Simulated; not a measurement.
These are the eigenvalues of the occupied orbitals of an atom or ion with whole-number occupations (hartree). Calculated with a radial shooting solver on a logarithmic mesh with Libxc functionals: scalar-relativistic Kohn-Sham, SCAN, spin-polarised, spherical densities, finite nucleus; meta-GGA in the generalised Kohn-Sham scheme; Fermi nuclear charge, rms radius of each element as measured or else 0.836 A^(1/3) + 0.57 fm.

| orbital | eigenvalue |
|---|---|
| 1s up | -4030.561 |
| 1s down | -4030.550 |
| 2s up | -822.2720 |
| 2s down | -822.1312 |
| 2p up | -705.8079 |
| 2p down | -705.6706 |
| 3s up | -273.2823 |
| 3s down | -273.1944 |
| 3p up | -240.2817 |
| 3p down | -240.1770 |
| 3d up | -210.9294 |
| 3d down | -210.7698 |
| 4s up | -126.0943 |
| 4s down | -125.5186 |
| 4p up | -113.9617 |
| 4p down | -113.4016 |
| 4d up | -102.2152 |

Which element is it, and in what charge state? The configuration may be excited. Open shells, if any, are filled with parallel spins first.

Answer. Z = 89, actinium, charge +50: Ac50+ in [Kr] 4d3. The list shows which subshells hold electrons but not how many an open one holds; the 1s level, -4030.6 hartree, gives Z - s = 89.8 by -(Z - s)^2/2, which with screening and relativity narrows Z to a few neighbours, and the depths of the outer levels then fix element, charge and occupations together.

The run behind this took 0.17 s on one thread (processor not recorded).
